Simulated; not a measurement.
Geometry optimisation, DFT LDA, scalar-relativistic, plane waves, PAW.

Input:

```yaml
crystal:
  lattice:
    - [7.398, 0.0, 0.0]
    - [-3.699, 6.406856, 0.0]
    - [0.0, 0.0, 12.0]
  atoms:
    - { symbol: C, position: [0.0, 0.0, 0.0833333] }
    - { symbol: C, position: [0.2222222, 0.1111111, 0.0833333] }
    - { symbol: C, position: [0.0, 0.3333333, 0.0833333] }
    - { symbol: C, position: [0.2222222, 0.4444444, 0.0833333] }
    - { symbol: C, position: [0.0, 0.6666667, 0.0833333] }
    - { symbol: C, position: [0.2222222, 0.7777778, 0.0833333] }
    - { symbol: C, position: [0.3333333, 0.0, 0.0833333] }
    - { symbol: C, position: [0.5555556, 0.1111111, 0.0833333] }
    - { symbol: C, position: [0.3333333, 0.3333333, 0.0833333] }
    - { symbol: C, position: [0.5555556, 0.4444444, 0.0833333] }
    - { symbol: C, position: [0.3333333, 0.6666667, 0.0833333] }
    - { symbol: C, position: [0.5555556, 0.7777778, 0.0833333] }
    - { symbol: C, position: [0.6666667, 0.0, 0.0833333] }
    - { symbol: C, position: [0.8888889, 0.1111111, 0.0833333] }
    - { symbol: C, position: [0.6666667, 0.3333333, 0.0833333] }
    - { symbol: C, position: [0.8888889, 0.4444444, 0.0833333] }
    - { symbol: C, position: [0.6666667, 0.6666667, 0.0833333] }
    - { symbol: C, position: [0.8888889, 0.7777778, 0.0833333] }
    - { symbol: C, position: [0.5934818, 0.0553463, 0.2575] }
    - { symbol: O, position: [0.4865354, 0.1300665, 0.2658333] }
    - { symbol: O, position: [0.7004281, -0.019374, 0.2658333] }
basis:
  ecutwfc: 420.0
kpoints:
  mp_grid: { grid: [2, 2, 1] }
hamiltonian:
  xc: lda
scf:
  occupations: { method: gaussian, width: 0.05 }
  lower_state_search: "off"
relax:
  f_tol: 0.03
  max_steps: 60
  adjacent_minimum: "off"
```

Launched with:

```bash
$ dft run input.yaml --threads 1 --pin off --max-ram 3072MiB --backend cpu --events-out ev --progress --plain --runs-dir out
```

Q: Where does it end, and by what steps?

A: The run converged. The force dipped under the threshold on the way, but the program's further checks kept it going. Limits of this set-up: coarse k mesh, slab without dipole correction, no dispersion correction for a molecule that may bind weakly. After 24 steps the energy has fallen by 1.774 eV; O21 moved furthest, 1.55 Å.

| step | energy less start (eV) | largest force component (eV/Å) | accepted |
| --- | --- | --- | --- |
| 0 | 0.0000 | 2.481 | yes |
| 1 | -1.0713 | 1.786 | yes |
| 2 | -1.4946 | 1.243 | yes |
| 3 | -1.6562 | 0.864 | yes |
| 4 | -1.7261 | 0.220 | yes |
| 5 | -1.7370 | 0.322 | yes |
| 6 | -1.6617 | 1.302 | no |
| 7 | -1.7474 | 0.164 | yes |
| 8 | -1.7474 | 0.247 | no |
| 9 | -1.7497 | 0.122 | yes |
| 10 | -1.7506 | 0.067 | yes |
| 11 | -1.7523 | 0.029 | yes |
| 12 | -1.7523 | 0.030 | yes |
| 13 | -1.7549 | 0.042 | yes |
| 14 | -1.7589 | 0.072 | yes |
| 15 | -1.7635 | 0.096 | yes |
| 16 | -1.7663 | 0.154 | yes |
| 17 | -1.7675 | 0.315 | yes |
| 18 | -1.7690 | 0.388 | yes |
| 19 | -1.7708 | 0.259 | yes |
| 20 | -1.7725 | 0.143 | yes |
| 21 | -1.7735 | 0.102 | yes |
| 22 | -1.7737 | 0.065 | yes |
| 23 | -1.7739 | 0.023 | yes |
| 24 | -1.7739 | 0.023 | yes |

```xyz
21
Lattice="7.3980 0.0000 0.0000 -3.6990 6.4069 0.0000 0.0000 0.0000 12.0000" Properties=species:S:1:pos:R:3
C 0.063 -0.152 0.882
C 1.281 0.551 0.882
C -1.179 1.971 0.881
C 0.063 2.689 0.882
C -2.418 4.122 0.882
C -1.179 4.836 0.882
C 2.519 -0.164 0.881
C 3.762 0.553 0.879
C 1.281 1.986 0.881
C 2.519 2.701 0.880
C 0.063 4.118 0.882
C 1.281 4.822 0.881
C 4.981 -0.150 0.880
C 6.219 0.565 0.881
C 3.762 1.984 0.879
C 4.981 2.687 0.880
C 2.520 4.107 0.881
C 3.762 4.825 0.882
C 3.857 1.288 3.866
O 2.696 1.329 3.870
O 5.017 1.246 3.879
```

Whether the end is a true minimum wasn't checked by a vibrational analysis.

Time of the run: 5.3 min on 1 thread of Intel(R) Xeon(R) Processor @ 2.50GHz (Skylake/Cascade Lake) (shared host), peak memory 0.62 GiB.
